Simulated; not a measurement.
Reactions of C₄H₈F₂ (`CC(F)C(C)F`).

Computed with an electronic-structure code on PBE0-D4/def2-TZVP structures; ΔE is electronic, products minus reactants. CBS: MP2 limit from def2 TZ/QZ plus the TZ coupled-cluster correction, frozen cores. This one scheme is used for every species. Triplets are unrestricted, without spin–orbit coupling. Each species was taken in one conformer, which may not be the lowest.

Task: Order these by ΔE at CCSD(T)/CBS, lowest first. (An estimate is asked.)
A. `C[C@@H](F)[C@@H](C)F` → `CC(C)F` + `[CH]F`
B. `C[C@@H](F)[C@@H](C)F` + CH₃OH → `COC(C)F` + `CCF`
C. `C[C@@H](F)[C@@H](C)F` + H₂ → `CCC(C)F` + H–F
D. `C[C@@H](F)[C@@H](C)F` → `CC(F)CF` + `[CH2]` (triplet)
E. `C[C@@H](F)[C@@H](C)F` + `O[SiH](S)Cl` → `CO[SiH](S)Cl` + `CC(F)CF`
F. `C[C@@H](F)[C@@H](C)F` + `FCF` → `C[C@H](F)[C@H](F)C(F)F` + CH₄
G. `C[C@@H](F)[C@@H](C)F` + CH₃SH → `CSC(C)F` + `CCF`

Result: C (-22.6 kcal/mol), F (-1.7 kcal/mol), B (+1.4 kcal/mol), G (+3.9 kcal/mol), E (+18.4 kcal/mol), A (+91.3 kcal/mol), D (+108.7 kcal/mol).

Largest T1 diagnostic: 0.018, for `[CH]F`.

Wall times of runs on species here: PBE0-D4/def2-TZVP vibrational analysis (17 runs), 0.15 s to 4 min each. They ran on 2 to 4 threads of various AMD EPYC, Arm Neoverse and Intel Xeon processors (where recorded), plus one NVIDIA H100 GPU for 2 of the runs. Some shared hosts and GPUs; development build.
